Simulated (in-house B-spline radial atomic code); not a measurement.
Binding energies in Pb VI (Pb5+)

NIST's tabulated ground configuration is [Xe] 4f14 5d9; each binding energy is the energy of the ion with one electron taken from that subshell, relaxed, less that of the parent. All numbers are computed (Dirac-Hartree-Fock, average of configuration; Fermi nucleus of rms radius 5.5012 fm) with a radial B-spline atomic code at the basis-set limit, not measured. Energies include first-order Breit, QED and recoil terms.

```tsv
subshell	X-ray name	binding energy (eV)	-ε (eV)	relaxation (eV)
1s	K	88070.5	88657.8	93.2
2s	L1	15938	16057.4	55.2
2p1/2	L2	15270.1	15393.6	60.3
2p3/2	L3	13105.6	13200.7	56.1
3s	M1	3928.3	3971.8	30.2
3p1/2	M2	3630	3673.9	31.5
3p3/2	M3	3142	3178.4	29.2
4s	N1	969.5	984.6	12.0
4p1/2	N2	840.1	854.8	12.0
4p3/2	N3	719.9	731.9	10.7
5s	O1	222.6	225.8	2.6
4f5/2	N6	211.3	221.3	10.2
4f7/2	N7	206.5	216.1	10.0
5p1/2	O2	176.4	179.2	2.3
5p3/2	O3	153.7	155.8	1.9
5d	O4,5	85.22	86.42	1.20
```

Relaxation = -ε minus the binding energy without Breit, QED and recoil terms.

Emission lines follow as differences of binding energies, with λ = 12398.42 eV·Å / E:

```csv
line,holes,energy (eV),wavelength (Å)
K-L3,1s → 2p3/2,74964.9,0.16539
K-L2,1s → 2p1/2,72800.4,0.17031
K-M3,1s → 3p3/2,84928.5,0.14599
L1-M3,2s → 3p3/2,12796.0,0.96893
L3-M1,2p3/2 → 3s,9177.3,1.351
```

Task: What screening constant σ does Moseley's law, E = (3/4)·13.6057 eV·(Z - σ)², need for K-L3?

Result: σ = -3.71.

Moseley's non-relativistic formula needs a falling, then negative, screening constant for heavy elements, because relativity binds the 1s electron more strongly than the formula allows.

Task: What does it cost to remove two 4p1/2 electrons?

Result: 1720.3 eV, which is 40.09 eV more than the two single binding energies together.

Task: What does it cost to remove both a 3p1/2 and a 4p3/2 electron?

Result: 4391.7 eV, which is 41.88 eV more than the two single binding energies together.

Task: What does it cost to remove both a 3p1/2 and a 5s electron?

Result: 3878.4 eV, which is 25.87 eV more than the two single binding energies together.

Cost: 34 timed runs behind this took 0.92 to 1.6 s of wall time each (median 0.98 s), on one thread (processor not recorded).
